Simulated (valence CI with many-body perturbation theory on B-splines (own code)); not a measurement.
E1 line list for Og XXXVI

Level of theory: relativistic CI+MBPT: five valence electrons over a frozen Dirac-Fock core [Xe] 4f14 5d10, a basis of 7 s, 7 p, 7 d, 7 f, 4 g, 2 h functions for each j, with the one-electron correlation potential Σ1 (screened to all orders), the two-electron term Σ2, the three-electron term Σ3, Breit, model QED; selected single and double excitations, second order for the rest, scaled by the run's own slope (own B-spline code, finite nucleus).

The last digits are not significant, and no measured levels were compared; by estimate large intervals hold to a few tenths of a per cent, small ones and those within an open d or f shell to about a per cent. Among the levels kept, up to 770 cm⁻¹ of a level comes from second order outside the variational space, and about a tenth of that is noise between levels of different J, which matters for small intervals. The start configuration was taken from a lighter ion of the sequence.

Lines 201 to 250 of 504 in falling wavelength, among levels below 372330 cm⁻¹, chosen from the strongest by gf and those to the six lowest levels. Wavelengths and rates use the calculated energies. Electric multipoles are in the length gauge, E1 and E2 with the static RPA response of the core. Weak lines are less certain than strong ones. Lines between different terms over intervals too small for the method are left out, as are lines whose strength nearly cancels. Where a level lies close to another of its J and parity, the split of strength between their lines is uncertain. The highest levels of a list are the least certain.

Levels are named by their leading jj configuration (3d3/2^4 stands for four electrons in 3d with j = 3/2), which in mixed levels can hold well under half, so a name can repeat and another be missing. Letters in brackets count levels of one name in rising energy.

| λ vac (Å) | Upper | Lower | A (s⁻¹) | S (a.u.) with core polarisation | S without |
| --- | --- | --- | --- | --- | --- |
| 767.7 | (5f5/2^2 5f7/2^2 6s) J=5/2 [b] | (5f5/2^3 5f7/2^2) J=3/2 [b] | 1.01e+05 | 1.35e-04 | 1.97e-04 |
| 766.5 | (5f5/2^2 5f7/2^2 6s) J=17/2 [a] | (5f5/2^3 5f7/2^2) J=17/2 [a] | 8.17e+03 | 3.27e-05 | 4.78e-05 |
| 766.2 | (5f5/2^3 5f7/2 6s) J=1/2 [a] | (5f5/2^4 5f7/2) J=3/2 [a] | 1.66e+03 | 7.35e-07 | 9.56e-07 |
| 765.6 | (5f5/2^2 5f7/2^2 6s) J=3/2 [d] | (5f5/2^3 5f7/2^2) J=5/2 [d] | 2.33e+05 | 2.06e-04 | 3.07e-04 |
| 765.2 | (5f5/2^3 5f7/2 6s) J=5/2 [f] | (5f5/2^3 5f7/2^2) J=7/2 [a] | 2.70e+04 | 3.58e-05 | 5.37e-05 |
| 764.6 | (5f5/2^2 5f7/2^2 6s) J=11/2 [c] | (5f5/2^3 5f7/2^2) J=9/2 [d] | 4.00e+04 | 1.06e-04 | 1.56e-04 |
| 764.5 | (5f5/2^2 5f7/2^2 6s) J=11/2 [e] | (5f5/2^3 5f7/2^2) J=11/2 [e] | 5.96e+04 | 1.58e-04 | 2.33e-04 |
| 763.5 | (5f5/2^3 5f7/2 6s) J=9/2 [a] | (5f5/2^4 5f7/2) J=7/2 [a] | 1.01e+04 | 2.22e-05 | 3.22e-05 |
| 761.8 | (5f5/2^2 5f7/2^3) J=11/2 [h] | (5f5/2^3 5f7/2 6s) J=13/2 [a] | 1.18e+04 | 3.09e-05 | 4.65e-05 |
| 761.2 | (5f5/2^2 5f7/2^2 6s) J=5/2 [e] | (5f5/2^3 5f7/2^2) J=7/2 [d] | 3.92e+04 | 5.12e-05 | 7.51e-05 |
| 758.3 | (5f5/2^2 5f7/2^2 6s) J=7/2 [f] | (5f5/2^3 5f7/2^2) J=5/2 [e] | 2.18e+04 | 3.76e-05 | 5.62e-05 |
| 757.2 | (5f5/2^2 5f7/2^2 6s) J=3/2 [c] | (5f5/2^3 5f7/2^2) J=5/2 [c] | 1.07e+05 | 9.17e-05 | 1.36e-04 |
| 756.8 | (5f5/2^2 5f7/2^2 6s) J=7/2 [f] | (5f5/2^3 5f7/2^2) J=9/2 [e] | 2.95e+04 | 5.05e-05 | 7.49e-05 |
| 756.5 | (5f5/2^2 5f7/2^2 6s) J=9/2 [b] | (5f5/2^3 5f7/2^2) J=9/2 [b] | 3.73e+04 | 7.98e-05 | 1.17e-04 |
| 755.0 | (5f5/2^3 5f7/2^2) J=9/2 [f] | (5f5/2^4 6s) J=7/2 | 1.59e+04 | 3.38e-05 | 4.98e-05 |
| 752.9 | (5f5/2^2 5f7/2^2 6s) J=19/2 | (5f5/2^3 5f7/2^2) J=19/2 | 7.37e+03 | 3.11e-05 | 4.67e-05 |
| 752.8 | (5f5/2^3 5f7/2 6s) J=9/2 [c] | (5f5/2^4 5f7/2) J=9/2 [b] | 6.89e+04 | 1.45e-04 | 2.14e-04 |
| 751.4 | (5f5/2^3 5f7/2 6s) J=15/2 [a] | (5f5/2^4 5f7/2) J=15/2 | 3.05e+04 | 1.02e-04 | 1.51e-04 |
| 747.6 | (5f5/2^3 5f7/2 6s) J=13/2 [b] | (5f5/2^4 5f7/2) J=13/2 | 4.64e+04 | 1.34e-04 | 1.96e-04 |
| 746.9 | (5f5/2^2 5f7/2^2 6s) J=15/2 [d] | (5f5/2^3 5f7/2^2) J=15/2 [c] | 2.57e+04 | 8.44e-05 | 1.24e-04 |
| 742.7 | (5f5/2^2 5f7/2^2 6s) J=13/2 [e] | (5f5/2^3 5f7/2^2) J=11/2 [d] | 2.95e+04 | 8.35e-05 | 1.22e-04 |
| 740.5 | (5f5/2^2 5f7/2^2 6s) J=13/2 [c] | (5f5/2^3 5f7/2^2) J=13/2 [c] | 3.48e+04 | 9.77e-05 | 1.44e-04 |
| 738.8 | (5f5/2^3 5f7/2 6s) J=15/2 [b] | (5f5/2^4 5f7/2) J=13/2 | 3.66e+04 | 1.17e-04 | 1.71e-04 |
| 735.6 | (5f5/2^2 5f7/2^2 6s) J=17/2 [b] | (5f5/2^3 5f7/2^2) J=19/2 | 1.02e+04 | 3.60e-05 | 5.43e-05 |
| 735.0 | (5f5/2^3 5f7/2 6s) J=7/2 [a] | (5f5/2^4 5f7/2) J=5/2 [a] | 1.35e+03 | 2.12e-06 | 3.29e-06 |
| 734.8 | (5f5/2^3 5f7/2^2) J=3/2 [e] | (5f5/2^4 6s) J=5/2 | 3.11e+05 | 2.44e-04 | 3.64e-04 |
| 728.8 | (5f5/2^3 5f7/2 6s) J=3/2 [a] | (5f5/2^4 5f7/2) J=3/2 [a] | 9.27e+02 | 7.08e-07 | 8.90e-07 |
| 728.2 | (5f5/2^3 5f7/2 6s) J=13/2 [b] | (5f5/2^4 5f7/2) J=11/2 [a] | 1.55e+04 | 4.14e-05 | 5.88e-05 |
| 724.7 | (5f5/2^2 5f7/2^2 6s) J=9/2 [d] | (5f5/2^3 5f7/2^2) J=9/2 [d] | 5.41e+04 | 1.02e-04 | 1.49e-04 |
| 722.7 | (5f5/2^3 5f7/2 6s) J=9/2 [d] | (5f5/2^4 5f7/2) J=9/2 [b] | 5.69e+04 | 1.06e-04 | 1.59e-04 |
| 719.8 | (5f5/2^2 5f7/2^2 6s) J=13/2 [e] | (5f5/2^3 5f7/2^2) J=15/2 [c] | 6.11e+04 | 1.57e-04 | 2.33e-04 |
| 719.6 | (5f5/2^3 5f7/2 6s) J=3/2 [d] | (5f5/2^4 5f7/2) J=5/2 [b] | 9.29e+04 | 6.84e-05 | 1.00e-04 |
| 719.6 | (5f5/2^2 5f7/2^2 6s) J=5/2 [b] | (5f5/2^3 5f7/2^2) J=5/2 [b] | 1.12e+05 | 1.24e-04 | 1.82e-04 |
| 719.0 | (5f5/2^2 5f7/2^2 6s) J=9/2 [d] | (5f5/2^3 5f7/2^2) J=11/2 [c] | 2.11e+04 | 3.86e-05 | 5.87e-05 |
| 716.3 | (5f5/2^2 5f7/2^2 6s) J=9/2 [f] | (5f5/2^3 5f7/2^2) J=7/2 [c] | 6.39e+04 | 1.16e-04 | 1.74e-04 |
| 715.2 | (5f5/2^2 5f7/2^2 6s) J=15/2 [c] | (5f5/2^3 5f7/2^2) J=17/2 [b] | 4.88e+04 | 1.41e-04 | 2.12e-04 |
| 712.5 | (5f5/2^3 5f7/2 6s) J=5/2 [a] | (5f5/2^4 5f7/2) J=3/2 [a] | 8.67e+03 | 9.29e-06 | 1.29e-05 |
| 710.7 | (5f5/2^3 5f7/2 6s) J=17/2 | (5f5/2^4 5f7/2) J=15/2 | 3.91e+03 | 1.25e-05 | 1.77e-05 |
| 709.7 | (5f5/2^3 5f7/2 6s) J=3/2 [a] | (5f5/2^4 5f7/2) J=5/2 [a] | 1.87e+04 | 1.32e-05 | 1.99e-05 |
| 707.0 | (5f5/2^2 5f7/2^2 6s) J=9/2 [e] | (5f5/2^3 5f7/2^2) J=9/2 [d] | 2.68e+04 | 4.67e-05 | 7.01e-05 |
| 706.4 | (5f5/2^3 5f7/2 6s) J=7/2 [a] | (5f5/2^4 5f7/2) J=7/2 [a] | 1.24e+04 | 1.73e-05 | 2.64e-05 |
| 704.6 | (5f5/2^3 5f7/2^2) J=3/2 [e] | (5f5/2^4 6s) J=3/2 | 6.67e+04 | 4.61e-05 | 6.86e-05 |
| 704.5 | (5f5/2^2 5f7/2^2 6s) J=7/2 [d] | (5f5/2^3 5f7/2^2) J=9/2 [d] | 3.45e+04 | 4.77e-05 | 7.05e-05 |
| 704.3 | (5f5/2^2 5f7/2^2 6s) J=9/2 [c] | (5f5/2^3 5f7/2^2) J=9/2 [b] | 2.32e+04 | 4.00e-05 | 5.89e-05 |
| 704.1 | (5f5/2^2 5f7/2^2 6s) J=7/2 [c] | (5f5/2^3 5f7/2^2) J=9/2 [c] | 2.21e+04 | 3.04e-05 | 4.54e-05 |
| 703.1 | (5f5/2^2 5f7/2^3) J=3/2 [a] | (5f5/2^4 6s) J=5/2 | 7.45e+04 | 5.11e-05 | 7.61e-05 |
| 701.6 | (5f5/2^2 5f7/2^2 6s) J=7/2 [b] | (5f5/2^3 5f7/2^2) J=7/2 [b] | 4.83e+04 | 6.58e-05 | 9.80e-05 |
| 701.5 | (5f5/2^2 5f7/2^2 6s) J=9/2 [e] | (5f5/2^3 5f7/2^2) J=11/2 [c] | 3.90e+04 | 6.64e-05 | 9.62e-05 |
| 700.4 | (5f5/2^2 5f7/2^2 6s) J=13/2 [b] | (5f5/2^3 5f7/2^2) J=13/2 [a] | 3.54e+04 | 8.41e-05 | 1.24e-04 |
| 700.3 | (5f5/2^2 5f7/2^2 6s) J=9/2 [a] | (5f5/2^3 5f7/2^2) J=7/2 [a] | 3.92e+04 | 6.64e-05 | 9.66e-05 |

Time and hardware: the run behind this took 21 min (wall time) on one thread of Intel Xeon at 2.3 GHz. The host was shared with other jobs, which can slow a run.
